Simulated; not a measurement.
Results of a calculation; reference values are marked as such.
Numerical settings for the radon ion Rn2+, [Hg] 6p4. Code: a radial shooting solver on a logarithmic mesh with Libxc functionals. Model: scalar-relativistic Kohn-Sham, LDA (Slater exchange, Perdew-Wang correlation), spin-polarised, spherical densities, finite nucleus; open shells are filled with parallel spins first (spin-orbit coupling, left out, can overturn this in heavy ions); Fermi nuclear charge, rms radius 5.6915 fm. The defaults (mesh step 0.008 in ln r, mesh end at 40 bohr or more with all orbitals vanishing there, Anderson mixing 0.5 over 9 steps, residual threshold near 1e-9 with the energy settled to 1e-9 hartree or 1e-11 of itself, here a cap of 89 iterations) give E = -23534.014 hartree and 6p at -24.524 eV in 15 iterations. Run on one thread of a shared host, so times are rough (Intel(R) Xeon(R) 6975P-C): 0.23 s of CPU time, 0.23 s wall, 15 iterations on 2299 mesh points. Changes against that run (0 stands for a change within the tolerance of the run):

setting                    iterations         converged  E (mhartree)  e(6p) (meV)  CPU (s)
mesh step in ln r 0.003            15               yes             0            0     0.59
mesh step in ln r 0.012            15               yes             0            0     0.16
mesh step in ln r 0.05             15               yes        +0.393     +0.00383     0.05
mesh end (bohr) 1                  14  level above zero     +3.81e+05    +1.19e+06      0.2
mesh end (bohr) 5                  14               yes         +27.5         +600     0.21
residual threshold 0.001           10               yes             0      -0.0505     0.18
residual threshold 0.01            10               yes             0      -0.0505     0.18
mixing 0.01                        22               yes             0            0     0.34
linear mixing, mixing 0.8          54               yes             0            0     0.76
linear mixing, mixing 0.5          30               yes             0            0     0.38
mixing history 20                  19               yes             0            0     0.28
iteration cap 2                     2                no     +2.55e+03    -1.34e+04     0.06

Settled on a wrong energy, with an occupied level pushed above zero by the early mesh end: mesh end (bohr) 1 (+381 hartree). Apart from these: settings that end as converged yet miss the energy by more than 1 mhartree: mesh end (bohr) 5 (+0.0275 hartree). A mesh that ends early acts as a hard wall.
